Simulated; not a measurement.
Values are calculated unless marked as measured or tabulated.
Dispersion coefficients C6 (hartree bohr^6) between ground-configuration atoms and ions, from the Casimir-Polder integral (3/pi) of alpha_A(iw) alpha_B(iw). Level of theory: non-relativistic Kohn-Sham, LDA (Slater exchange, VWN5 correlation), spin-unpolarised, spherical densities, point nucleus (a radial shooting solver on a logarithmic mesh with Libxc functionals). Response by self-consistent Sternheimer equations with the Hartree and adiabatic LDA kernel. For heavy and open-shell atoms this level of theory can miss by tens of per cent.

\begin{tabular}{lrrrrrr}
C6 & Pd+ & Al2+ & Mn+ & Te2+ & Pd & Cu \\ \hline
Pd+ & 70.57 &  &  &  &  &  \\
Al2+ & 42.03 & 30.80 &  &  &  &  \\
Mn+ & 93.36 & 67.56 & 149.0 &  &  &  \\
Te2+ & 85.67 & 53.89 & 118.8 & 105.8 &  &  \\
Pd & 116.0 & 77.41 & 171.2 & 144.8 & 203.2 &  \\
Cu & 120.7 & 90.18 & 199.1 & 154.7 & 225.9 & 267.8 \\
\end{tabular}

Static polarisabilities (bohr^3): Pd+ ([Kr] 4d9) 11.61, Al2+ ([Ne] 3s1) 12.09, Mn+ ([Ar] 3d5 4s1) 28.31, Te2+ ([Kr] 4d10 5s2 5p2) 15.71, Pd ([Kr] 4d10) 28.36, Cu ([Ar] 3d10 4s1) 41.61. The combination rule 2 Ca Cb / ((alpha_b/alpha_a) Ca + (alpha_a/alpha_b) Cb) gives 90.20 for Mn+-Pd+, against 93.36 from the integral.

Time and hardware: 6 timed runs behind this needed 0.21 to 4.6 s of wall time each (median 0.68 s), on one thread (processor not recorded).
